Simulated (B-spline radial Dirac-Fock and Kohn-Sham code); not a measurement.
Scattering functions of Th³⁷⁺

System: thorium as Th³⁷⁺, [Kr] 4d10 4f7.

The run's input, task.json:

```json
{"items": [{
  "Z": 90,
  "q": 37,
  "cfg": [[1, 0, 2], [2, 0, 2], [2, 1, 6], [3, 0, 2], [3, 1, 6], [3, 2, 10], [4, 0, 2], [4, 1, 6], [4, 2, 10], [4, 3, 7]],
  "A": 232,
  "rrms": 5.7848,
  "do": ["scatter"],
  "s": [0.0, 0.05, 0.1, 0.15, 0.2, 0.25, 0.3, 0.35, 0.4, 0.45, 0.5, 0.6, 0.7, 0.8, 0.9, 1.0, 1.1, 1.2, 1.4, 1.6, 1.8, 2.0, 2.5, 3.0, 3.5, 4.0, 5.0, 6.0],
  "pz": [0, 0.1, 0.2, 0.3, 0.4, 0.5, 0.6, 0.8, 1.0, 1.2, 1.4, 1.6, 1.8, 2.0, 2.5, 3.0, 4.0, 5.0, 7.0, 10.0, 15.0, 20.0, 30.0, 40.0, 60.0, 100.0],
  "hv_scatter": [2000, 8047.8, 10000, 30000, 50000, 100000, 500000, 1000000]
}]}
```

Run with: `python xray_run.py task.json out`

Level of theory: configuration-average Dirac-Fock orbitals; a radial atomic solver. f₀ is the Fourier transform of the spherical electron density, S the Waller-Hartree incoherent function, and s = sin θ/λ.

| s (Å⁻¹) | f₀ | S |
| --- | --- | --- |
| 0 | 53.000 | 0.000 |
| 0.05 | 52.932 | 0.050 |
| 0.1 | 52.727 | 0.201 |
| 0.15 | 52.389 | 0.448 |
| 0.2 | 51.922 | 0.790 |
| 0.25 | 51.330 | 1.219 |
| 0.3 | 50.620 | 1.730 |
| 0.35 | 49.800 | 2.314 |
| 0.4 | 48.879 | 2.965 |
| 0.45 | 47.866 | 3.672 |
| 0.5 | 46.773 | 4.427 |
| 0.6 | 44.387 | 6.046 |
| 0.7 | 41.812 | 7.753 |
| 0.8 | 39.137 | 9.492 |
| 0.9 | 36.444 | 11.218 |
| 1 | 33.808 | 12.898 |
| 1.1 | 31.288 | 14.515 |
| 1.2 | 28.930 | 16.060 |
| 1.4 | 24.813 | 18.934 |
| 1.6 | 21.549 | 21.549 |
| 1.8 | 19.072 | 23.949 |
| 2 | 17.226 | 26.157 |
| 2.5 | 14.240 | 30.879 |
| 3 | 12.099 | 34.517 |
| 3.5 | 10.142 | 37.287 |
| 4 | 8.421 | 39.455 |
| 5 | 6.101 | 42.689 |
| 6 | 4.978 | 45.004 |

f₀ starts at the number of electrons, 53, and has fallen to half at s ≈ 1.32 Å⁻¹. The sum of ⟨r²⟩ over the electrons is 3.714 bohr².

Values without a named source are computed, but for edge energies of neutral atoms, which are taken from tables.
